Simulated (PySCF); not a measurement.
Compound: C₆H₉FO₂.
Numbering: `[CH3:1][C@@H:2]1[O:3][CH2:4][CH2:5][C:6](=[O:7])[C@@H:8]1[F:9]` (hydrogens: H10, H11, H12 on C1; H13 on C2; H14, H15 on C4; H16, H17 on C5; H18 on C8)

The closed-shell ground state was solved at several levels (PySCF, density fitting, gas phase, non-relativistic). One conformer (not necessarily the lowest) at the PBE0-D3(BJ)/def2-SVP geometry, without solvent, vibrations or thermal averaging.

| level | basis functions | total energy (Eh) | HOMO (eV) | LUMO (eV) | gap (eV) | dipole (D) |
| --- | --- | --- | --- | --- | --- | --- |
| wB97X-D/pcSseg-1 | 198 | -484.1283 | -9.41 | 0.83 | 10.24 | 1.87 |
| wB97X-D/def2-SVPD | 261 | -483.8518 | -9.48 | 0.70 | 10.18 | 1.98 |

Task: What might PBE0/pcSseg-1 (198 basis functions) give for the same quantities?

Result: Total energy -483.7514 Eh, HOMO -7.47 eV, LUMO -1.03 eV, gap 6.44 eV, dipole 1.86 D.

Task: Over all these levels, which gives the widest orbital gap and which the narrowest?

Result: wB97X-D/pcSseg-1 (range-separated hybrid) has the widest, 10.24 eV, and PBE0/pcSseg-1 (global hybrid, 25 % exact exchange) the narrowest, 6.44 eV. The two share the basis. From the narrowest to the widest the HOMO moves by -1.94 eV and the LUMO by +1.86 eV.

Task: How far do the dipole and the HOMO energy spread over the levels?

Result: The dipole runs from 1.86 to 1.98 D (mean 1.90 D) and the HOMO from -9.48 to -7.47 eV.

The pairwise dispersion term of wB97X-D wasn't added to the energies; at a given geometry it leaves orbitals and properties as they are.

Wall-clock times with 18 atoms in the input: wB97X-D/pcSseg-1 NMR shielding, 72 s; PBE0/pcSseg-1 NMR shielding, 73 s; TDDFT wB97X-D/def2-SVPD, 10 min. They ran on one thread of Arm Neoverse N1. Each time covers all that its run computed. The hosts were shared with other jobs, which can slow a run.
